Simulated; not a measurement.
Series GeMeX3: PBE0-D4/def2-TZVP single points on relaxed structures, gas phase. Core potentials for I, no spin–orbit coupling. Binding counts from free atoms in the multiplicity of their measured ground term, without zero-point energy. The structures are stationary points that may keep the symmetry of their start. Remarks come from the PBE and PBE0 runs and from stability tests at other levels; not every state was tested. HOMO above LUMO (over both spins), or a gap under 0.08 eV within one spin, warns that the state may not be the lowest or that an electron is smeared out.

```json
{"species": "GeMeI3 (CH3GeI3)", "atoms": "8", "state": "singlet", "geometry": "PBE-D4/def2-SVP", "HOMO (eV)": "-7.56", "LUMO (eV)": "-2.69", "gap (eV)": "4.87", "vertical IE (eV)": "9.20", "binding per atom (eV)": "3.06", "point group (within 0.1 Å)": "C3v", "remarks": "–"}
{"species": "GeMeF3 (CH3F3Ge)", "atoms": "8", "state": "singlet", "geometry": "PBE0-D4/def2-SVP", "HOMO (eV)": "-10.54", "LUMO (eV)": "-0.21", "gap (eV)": "10.33", "vertical IE (eV)": "12.85", "binding per atom (eV)": "3.91", "point group (within 0.1 Å)": "C3v", "remarks": "–"}
{"species": "GeMe(OMe)3 (C4H12GeO3)", "atoms": "20", "state": "singlet", "geometry": "PBE-D4/def2-SVP", "HOMO (eV)": "-7.72", "LUMO (eV)": "0.50", "gap (eV)": "8.22", "vertical IE (eV)": "9.53", "binding per atom (eV)": "3.94", "point group (within 0.1 Å)": "–", "remarks": "gap within one spin near zero (+1 doublet)"}
{"species": "GeMe(NHMe)3 (C4H15GeN3)", "atoms": "23", "state": "singlet", "geometry": "PBE-D4/def2-SVP", "HOMO (eV)": "-6.09", "LUMO (eV)": "0.67", "gap (eV)": "6.76", "vertical IE (eV)": "7.80", "binding per atom (eV)": "3.79", "point group (within 0.1 Å)": "–", "remarks": "gap within one spin near zero (+1 doublet)"}
{"species": "GeMe(OiPr)3 (C10H24GeO3)", "atoms": "38", "state": "singlet", "geometry": "r2SCAN-D4/def2-SVP", "HOMO (eV)": "-7.60", "LUMO (eV)": "0.57", "gap (eV)": "8.17", "vertical IE (eV)": "9.10", "binding per atom (eV)": "4.13", "point group (within 0.1 Å)": "–", "remarks": "gap within one spin near zero (+1 doublet)"}
```

The gap (eV) runs from 4.87 (GeMeI3) to 10.33 (GeMeF3). The vertical IE (eV) runs from 7.80 (GeMe(NHMe)3) to 12.85 (GeMeF3).

Wall-clock times, where recorded: PBE0-D4/def2-SVP relaxation (8 atoms), 11 s on 4 threads; PBE0-D4/def2-TZVP single point (15 runs, 8 to 38 atoms), 4.3 s to 4.5 min each on 2 to 4 threads, plus one NVIDIA H100 GPU for 6 of the runs; r2SCAN-D4/def2-SVP relaxation (38 atoms), 57 s on one NVIDIA H100 GPU, with 2 threads; PBE-D4/def2-SVP relaxation (3 runs, 8 to 23 atoms), 36 to 89 s each on 2 to 4 threads, plus one NVIDIA H100 GPU for one of the runs. They ran on 2 to 4 threads of various AMD EPYC, Arm Neoverse and Intel Xeon processors, plus one NVIDIA H100 GPU for 8 of the runs. Each time covers all that its run computed. The hosts and some GPUs were shared with other jobs. The program was a development build.
